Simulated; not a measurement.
Program: an electronic-structure code. Geometries: PBE0-D4/def2-TZVP. ΔE: electronic, gas phase. CBS: MP2 limit from def2 TZ/QZ plus the TZ coupled-cluster correction, frozen cores. This one scheme is used for every species. Functionals use def2-TZVPP. B3LYP here is the variant with VWN-RPA as its local correlation; programs differ in this. Each species was taken in one conformer, which may not be the lowest.

`BCC(B)C` + `N=CO` → `BN=CO` + `BC(C)C`  (ligand exchange at a B–C bond)

`BCC(B)C`:

Cartesian coordinates in Å:
```
B -0.004 -1.427 -0.934
C 0.940 -0.606 -0.036
C -0.426 0.172 0.142
B 0.027 0.005 1.602
C -0.467 1.493 -0.584
H -0.538 -2.396 -0.478
H -0.132 -1.135 -2.085
H 1.696 0.065 -0.426
H 1.290 -1.124 0.879
H -1.286 -0.490 -0.128
H -0.313 -0.957 2.226
H 0.658 0.884 2.109
H 0.279 2.173 -0.167
H -1.447 1.961 -0.465
H -0.277 1.381 -1.654
```

`N=CO`:

```xyz
6

N    -0.603    0.758   -0.371
C     0.079   -0.065    0.292
O     0.758   -1.058   -0.289
H    -1.049    1.440    0.233
H     0.214   -0.094    1.376
H     0.601   -0.981   -1.241
```

`BN=CO`:

```xyz
8

B    -1.489    0.366    0.207
N    -0.140    0.239    0.075
C     1.090    0.163   -0.035
O     1.773   -0.941   -0.383
H    -2.143    0.687   -0.745
H    -1.997    0.143    1.270
H     1.769    0.997    0.141
H     1.137   -1.654   -0.529
```

`BC(C)C`:

Cartesian coordinates in Å:
```
B 0.686 1.193 0.877
C 0.079 0.217 -0.158
C 0.846 -1.074 -0.421
C -1.427 -0.007 -0.095
H 0.009 2.049 1.375
H 1.862 1.179 1.110
H 0.275 0.899 -1.023
H 0.705 -1.778 0.404
H 1.919 -0.893 -0.519
H 0.499 -1.570 -1.332
H -1.801 -0.491 -1.002
H -1.969 0.932 0.039
H -1.682 -0.657 0.746
```

```json
{"level": "PBE-D4", "ΔE (kJ/mol)": "-80.6", "difference from CCSD(T)/CBS": "2.0"}
{"level": "r2SCAN-D4", "ΔE (kJ/mol)": "-85.2", "difference from CCSD(T)/CBS": "-2.6"}
{"level": "PBE0-D4", "ΔE (kJ/mol)": "-80.3", "difference from CCSD(T)/CBS": "2.3"}
{"level": "B3LYP-D4", "ΔE (kJ/mol)": "-108.0", "difference from CCSD(T)/CBS": "-25.4"}
{"level": "ωB97X-V", "ΔE (kJ/mol)": "-88.5", "difference from CCSD(T)/CBS": "-5.9"}
{"level": "ωB97M-V", "ΔE (kJ/mol)": "-83.7", "difference from CCSD(T)/CBS": "-1.1"}
{"level": "r2SCAN", "ΔE (kJ/mol)": "-86.2", "difference from CCSD(T)/CBS": "-3.6"}
{"level": "PBE0", "ΔE (kJ/mol)": "-83.9", "difference from CCSD(T)/CBS": "-1.3"}
{"level": "B3LYP", "ΔE (kJ/mol)": "-115.1", "difference from CCSD(T)/CBS": "-32.5"}
{"level": "MP2/def2-TZVPP", "ΔE (kJ/mol)": "-74.1", "difference from CCSD(T)/CBS": "8.5"}
{"level": "SCS-MP2/def2-TZVPP", "ΔE (kJ/mol)": "-89.3", "difference from CCSD(T)/CBS": "-6.7"}
{"level": "CCSD/def2-TZVPP", "ΔE (kJ/mol)": "-91.9", "difference from CCSD(T)/CBS": "-9.3"}
{"level": "SCS-MP2/def2-QZVPP", "ΔE (kJ/mol)": "-88.6", "difference from CCSD(T)/CBS": "-6.0"}
{"level": "HF/CBS(def2)", "ΔE (kJ/mol)": "-135.5", "difference from CCSD(T)/CBS": "-52.9"}
{"level": "MP2/CBS(def2)", "ΔE (kJ/mol)": "-72.8", "difference from CCSD(T)/CBS": "9.8"}
{"level": "CCSD/CBS(def2)", "ΔE (kJ/mol)": "-90.6", "difference from CCSD(T)/CBS": "-8.0"}
{"level": "CCSD(T)/CBS", "ΔE (kJ/mol)": "-82.6", "difference from CCSD(T)/CBS": "0"}
```

Largest T1 diagnostic among the species: 0.015.

The D4 term adds +7.1 kJ/mol with B3LYP and +3.6 kJ/mol with PBE0; it sums over pairs of atoms, weighted by their polarisabilities, and B3LYP, whose exchange is more repulsive, gets the larger term. In def2-TZVPP, CCSD(T) changes the Hartree–Fock value by +52.4 kJ/mol (the triples alone add +7.9 kJ/mol) and MP2 changes it by +62.3 kJ/mol.

CCSD(T)/CBS has its own doubt, a few kJ/mol and more with outer-core shells, so smaller differences from it don't rank the levels.

Wall-clock times of runs on species here (6 to 15 atoms): PBE-D4/def2-TZVPP single point (4 runs), 0.9 to 5.5 s each on 2 to 4 threads; B3LYP-D4/def2-TZVPP single point (4 runs), 1.1 to 9 s each on 2 to 4 threads; wB97X-V/def2-TZVPP single point (4 runs), 2.7 to 15 s each on 2 to 4 threads; MP2/def2-QZVPP single point (3 runs), 22 to 57 s each on 2 to 4 threads; PBE0-D4/def2-TZVP vibrational analysis (3 runs), 23 s to 5.3 min each on 2 threads; CCSD(T)/def2-QZVPP single point, 9.2 min on 2 threads. They ran on various Arm Neoverse and Intel Xeon processors (where recorded). Some hosts were shared, and the program was a development build.
